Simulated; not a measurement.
The structure below was handed to an optimiser as a first guess. NbF5 (intended: SMILES [F][Nb]([F])([F])([F])[F]), every atom displaced at random, sigma 0.10 A.

```xyz
6

Nb    -0.1587    -0.0186     0.0493
F      1.4564    -1.0491    -0.4607
F     -0.1808     0.2753     1.7059
F     -1.0976     0.6666    -1.1978
F     -0.9257    -1.5057    -0.0761
F      0.9063     1.6315    -0.0206
```
Charge 0, spin multiplicity 1.

Calculation: PBE0/def2-TZVP with def2 ECPs, restricted.

After 5 energy evaluations the energy has fallen by 47.8 kcal/mol and the intended bonds are there. The end point (D3h): minimum.

Final geometry:
```xyz
6

Nb     0.0001     0.0001    -0.0001
F      1.4748    -0.9399    -0.5421
F     -0.3266     0.2439     1.7849
F     -1.1484     0.6956    -1.2449
F     -0.9927    -1.5772     0.0352
F      0.9928     1.5774    -0.0330
```

Bonds are judged by distance (1.2 times the sum of covalent radii, 1.32 for bridging hydrogen, 1.5 where pieces are held stiffly; atoms across a flat four-ring of two O, N, S or halogen bridges, and doubly bridged s-block atoms, are not joined).

The first relaxation and Hessian took about 4 core-minutes (a rough figure).
